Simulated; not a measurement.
**Ligand exchange: SnH(NH2)3 + Ga(CH3)(NH2)2 → Sn(NH2)4 + GaH(CH3)(NH2)**

Species: SnH(NH2)3, singlet; Ga(CH3)(NH2)2, singlet; Sn(NH2)4, singlet; GaH(CH3)(NH2), singlet. The partners trade H for NH2: Sn–H and Ga–NH2 bonds give way to Sn–NH2 and Ga–H.

Shapes, held fixed at every level: PBE0-D4/def2-TZVP. Flexible molecules stand in one conformer, not always the lowest. Programs: an electronic-structure code. Electronic energies: no zero-point or thermal term.

| level | kind | ΔE (kJ/mol) | less CCSD(T)/def2-TZVPP |
| --- | --- | --- | --- |
| HF/def2-SVP | Hartree–Fock | +36.7 | +14.1 |
| SPW92/def2-TZVPP | LDA | +26.2 | +3.6 |
| r2SCAN-D4/def2-TZVPP | meta-GGA | +21.7 | -0.9 |
| BHLYP-D4/def2-TZVPP | global hybrid | +25.5 | +2.9 |
| PBE0-D4/def2-TZVPP | global hybrid | +23.4 | +0.8 |
| r2SCAN0-D4/def2-TZVPP | global hybrid | +25.2 | +2.6 |
| CCSD/def2-SVP | coupled cluster or CI | +30.0 | +7.4 |
| CCSD(T)/def2-TZVPP | coupled cluster or CI | +22.6 | 0.0 |

The highest level, CCSD(T)/def2-TZVPP, gives ΔE = +22.6 kJ/mol; the levels span +21.7 to +36.7. The column of differences is taken from that level and isn't an error. No measured value is set beside it here. For atoms past krypton def2 sets carry core potentials with scalar relativity. Relativity is left out for Ga. Outer-core shells of Ga, Sn are correlated, in sets that cover them unevenly.

Time and hardware: 31 timed runs behind this (inputs of 9 to 13 atoms) took 0.9 s to 3.4 min of wall time each (median 4.6 s), on 2 to 4 threads of AMD EPYC 7R13 or Intel Xeon Platinum 8259CL (where recorded), plus one NVIDIA H100 GPU for 8 of the runs. Some hosts and some GPUs were shared, and the program was a development build.
